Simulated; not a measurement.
Reactions of CH₇NSiZn (`N[CH]([SiH3])[ZnH]`).

Gas-phase electronic energies from the program, PBE0-D4/def2-TZVP geometries. CBS: MP2 limit from def2 TZ/QZ plus the TZ coupled-cluster correction, frozen cores. This one scheme is used for every species. DFT in def2-TZVPP. For Se outer-core shells are correlated without core-valence functions, which leaves a few kJ/mol of doubt a bond. Scalar relativity is left out up to krypton. Each species was taken in one conformer, which may not be the lowest.

| reaction | CCSD/CBS(def2) (kcal/mol) | ωB97X-V (kcal/mol) | HF/CBS(def2) (kcal/mol) | r2SCAN-D4 (kcal/mol) |
| --- | --- | --- | --- | --- |
| `N[CH]([SiH3])[ZnH]` + `C#C[SeH]` → `C#C[Se][SiH3]` + `N[CH2][ZnH]` | -17.3 | -16.6 | -19.0 | -15.9 |
| `N[CH]([SiH3])[ZnH]` + `BC(F)[SiH3]` → `FC([SiH3])B[SiH3]` + `N[CH2][ZnH]` | 2.0 | 1.3 | 4.7 | 1.0 |
| `N[CH]([SiH3])[ZnH]` + `N=C(N)O` → `N=C(N)O[SiH3]` + `N[CH2][ZnH]` | -21.4 | -20.7 | -26.0 | -19.2 |
| `N[CH]([SiH3])[ZnH]` + acetaldehyde → `O=C[CH2][ZnH]` + `NC[SiH3]` | -7.4 | -7.6 | -10.0 | -7.2 |

Task: Give the CCSD(T)/CBS values in the same order. (An estimate is asked.)

Result: the program gave: -16.9, 1.7, -20.7, -7.0 kcal/mol.

Largest T1 diagnostic: 0.016, for `O=C[CH2][ZnH]`.

Wall-clock times of runs on species here (5 to 13 atoms): PBE0-D4/def2-TZVPP single point (11 runs), 0.75 to 4.1 s each; PBE0-D4/def2-TZVP vibrational analysis (8 runs), 21 s to 2.3 min each. They ran on 2 to 4 threads of various AMD EPYC, Arm Neoverse and Intel Xeon processors. The hosts were shared, so the times are rough. The program was a development build.
